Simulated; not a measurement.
Sm+, configuration [Xe] 4f6 6s1 (the NIST ground configuration). Method: scalar-relativistic Kohn-Sham, HCTH/407, spin-unpolarised, spherical densities, point nucleus; computed with a radial shooting solver on a logarithmic mesh with Libxc functionals.

Normalised radial functions P(r) = r R(r), r in bohr:

r,6p
0.002448,0.0011
0.003924,0.0025
0.006241,0.0054
0.01001,0.0115
0.01604,0.0230
0.02572,0.0408
0.04123,0.0577
0.0661,0.0491
0.106,-0.0134
0.1699,-0.0837
0.2724,-0.0195
0.4367,0.1222
0.7001,0.0149
1.122,-0.2092
1.799,-0.0873
2.885,0.3066
4.625,0.4973
7.414,0.2858
11.89,0.0357

6p (empty): eigenvalue -5.433 eV, 4 radial nodes at r = 0.0982, 0.289, 0.720, 2.02 bohr, <r> = 5.12 bohr, 90 % of the charge inside 7.35 bohr.

Run time: the calculation behind this needed 0.17 s of wall time on one thread (processor not recorded).
